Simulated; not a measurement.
Ho3+, 64 electrons, occupied as [Xe] 4f10. All-electron calculation, Dirac Kohn-Sham, PBE, spin-unpolarised, spherical densities, point nucleus; open shells are shared between the two j in proportion to 2j + 1. Program: a radial shooting solver on a logarithmic mesh with Libxc functionals.

Radial electron density D(r) = 4 pi r^2 rho(r):

r (bohr)   D(r) (e/bohr)
0.0009963          5.059
0.001339           8.094
0.001786           12.59
0.002383           19.21
0.003204           28.83
0.004273           41.28
0.005699           56.37
0.007662           72.80
0.01022            86.11
0.01363            92.44
0.01818            89.81
0.02444            82.88
0.0326             84.06
0.04348            100.3
0.05845            118.3
0.07796            112.8
0.104              93.36
0.1398             96.84
0.1865             106.4
0.2487             76.49
0.3344             48.03
0.446              55.97
0.5948             48.98
0.7997             25.74
1.067              14.73
1.423              9.185
1.913              3.536
2.551             0.7046
3.402            0.06214
4.574           0.001740

D(r) has 4 maxima, at r = 0.0144, 0.0638, 0.178, 0.483 bohr, and minima at 0.0278, 0.116, 0.345 bohr, inside which lie 2.02, 11.15, 29.52 electrons.

Run time: the calculation behind this needed 0.19 s of wall time on one thread (processor not recorded).
